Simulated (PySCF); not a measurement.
This PySCF input asks for the NMR shieldings of SMILES FB(Br)C1=CCC1, C4H5BBrF; the geometry comes from GFN2-xTB.

```python
import basis_set_exchange as bse
import numpy as np
from pyscf import gto, dft
from pyscf.prop import nmr

atoms = """
F     2.645304   -1.308578    0.053124
B     2.037318   -0.142302    0.174916
Br    3.149270    1.344709    0.510634
C     0.521788    0.007668    0.051209
C    -0.314825    1.065580    0.127994
C    -1.553735    0.268409   -0.113258
C    -0.618932   -0.961268   -0.206887
H    -0.160431    2.116324    0.301443
H    -2.089529    0.515592   -1.028476
H    -2.260318    0.253214    0.715215
H    -0.591498   -1.448313   -1.179291
H    -0.763214   -1.711721    0.567349
"""
names = dict.fromkeys(["F", "B", "Br", "C", "H"], "pcSseg-1")
basis = {el: gto.basis.parse(bse.get_basis(n, elements=[el], fmt="nwchem")) for el, n in names.items()}
mol = gto.M(atom=atoms, basis=basis, charge=0, verbose=0)
mf = dft.RKS(mol, xc="PBE0")
mf.grids.level = 2
mf.grids.alignment = dft.numint.BLKSIZE   # the property module wants whole blocks of grid points
mf.conv_tol = 1e-9
mf.kernel()

calc = nmr.RKS(mf)   # GIAO
C = mf.mo_coeff
Co = C[:, mf.mo_occ > 0]
resp = mf.gen_response(singlet=True, hermi=2)
def vind(x):   # induced exchange potential for any number of trial vectors
    d = np.einsum("pi,xij,qj->xpq", C, 2 * x.reshape(-1, C.shape[1], Co.shape[1]), Co, optimize=True)
    return np.einsum("xpq,pi,qj->xij", resp(d - d.transpose(0, 2, 1)), C, Co, optimize=True).ravel()
mo1, _ = nmr.rhf.solve_mo1(calc, with_cphf=vind)
sigma = calc.kernel(mo1)
for i, s in enumerate(sigma):   # ppm
    print("%2d %-2s %9.2f" % (i, mol.atom_pure_symbol(i), np.trace(s) / 3))
```

**Question.** Give the expected output.

**Answer.** 
```
 0 F     201.16
 1 B      61.11
 2 Br   2391.77
 3 C      30.79
 4 C       5.41
 5 C     153.50
 6 C     154.90
 7 H      23.80
 8 H      28.97
 9 H      28.97
10 H      28.92
11 H      28.93
```

These numbers come from an equivalent density-fitted implementation of the same equations, which agrees with the script to about 0.01 ppm for H and up to a few tenths of a ppm for heavy atoms, so last digits may differ.

Relativistic effects, spin–orbit coupling among them, are left out; they matter for Br and for the light atoms bonded to it.

Size and cost of the density-fitted run: 168 basis functions, 40 s wall time on 1 thread of an Arm Neoverse N1, shared host; peak memory 0.82 GiB.
